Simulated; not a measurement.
C₉H₁₂MoO₃⁺, that is fac-Mo(C2H4)3(CO)3 with one electron fewer. Charge 1, multiplicity 2. Geometry PBE-D4/def2-SVP, that of the neutral singlet; atoms count from 1.

Cartesian coordinates in Å:
```
Mo 0.404 0.132 0.289
C -1.455 -1.352 0.708
C -0.330 -2.117 0.994
H -2.031 -0.892 1.526
H -1.985 -1.474 -0.249
H 0.065 -2.843 0.268
H 0.010 -2.256 2.032
C 1.560 1.733 0.073
O 2.257 2.665 -0.011
C -1.375 1.448 -0.678
C -1.374 1.802 0.666
H -0.896 2.104 -1.421
H -2.119 0.737 -1.068
H -2.099 1.368 1.371
H -0.881 2.726 1.007
C 2.066 -0.918 0.573
O 3.062 -1.497 0.758
C 0.255 -0.935 -1.872
C 1.130 0.127 -2.070
H 0.648 -1.954 -1.735
H -0.795 -0.859 -2.191
H 0.791 1.068 -2.528
H 2.220 -0.031 -2.071
C 0.410 0.501 2.241
O 0.461 0.715 3.387
```

In the def2 sets Mo takes a core potential; there is no spin–orbit coupling.

(1) Estimate the Mulliken populations from the PBE/def2-TZVP orbitals of the program.

(2) Where does the spin sit?

(3) And the Mayer bond orders between heavy atoms (over 0.3)?

## Answers

(1) 
| atom | charge (e) | spin (α − β) | d electrons |
| --- | --- | --- | --- |
| Mo1 | -0.01 | 0.84 | 4.76 |
| C2 | -0.24 | 0.03 | – |
| C3 | -0.20 | -0.02 | – |
| H4 | 0.17 | 0.00 | – |
| H5 | 0.18 | 0.01 | – |
| H6 | 0.18 | 0.00 | – |
| H7 | 0.19 | 0.00 | – |
| C8 | 0.05 | -0.02 | – |
| O9 | 0.00 | 0.05 | – |
| C10 | -0.24 | 0.03 | – |
| C11 | -0.20 | -0.02 | – |
| H12 | 0.17 | 0.00 | – |
| H13 | 0.18 | 0.01 | – |
| H14 | 0.18 | 0.00 | – |
| H15 | 0.19 | 0.00 | – |
| C16 | 0.05 | -0.02 | – |
| O17 | 0.00 | 0.05 | – |
| C18 | -0.24 | 0.03 | – |
| C19 | -0.20 | -0.02 | – |
| H20 | 0.17 | 0.00 | – |
| H21 | 0.18 | 0.01 | – |
| H22 | 0.18 | 0.00 | – |
| H23 | 0.19 | 0.00 | – |
| C24 | 0.05 | -0.02 | – |
| O25 | 0.00 | 0.05 | – |
Mulliken values depend strongly on the basis.

(2) Summed by element: Mo 0.84, C -0.03, H 0.04, O 0.15, of 1 unpaired in all. Largest on single atoms: Mo1 0.84, O17 0.05, O9 0.05.

(3) Mo1–C2 0.48 (2.42 Å); Mo1–C3 0.43 (2.47 Å); Mo1–C8 1.06 (1.99 Å); Mo1–C10 0.48 (2.42 Å); Mo1–C11 0.43 (2.47 Å); Mo1–C16 1.06 (1.99 Å); Mo1–C18 0.48 (2.42 Å); Mo1–C19 0.43 (2.47 Å); Mo1–C24 1.06 (1.99 Å); C2–C3 1.44 (1.39 Å); C8–O9 2.30 (1.17 Å); C10–C11 1.44 (1.39 Å); C16–O17 2.30 (1.17 Å); C18–C19 1.44 (1.39 Å); C24–O25 2.30 (1.17 Å).
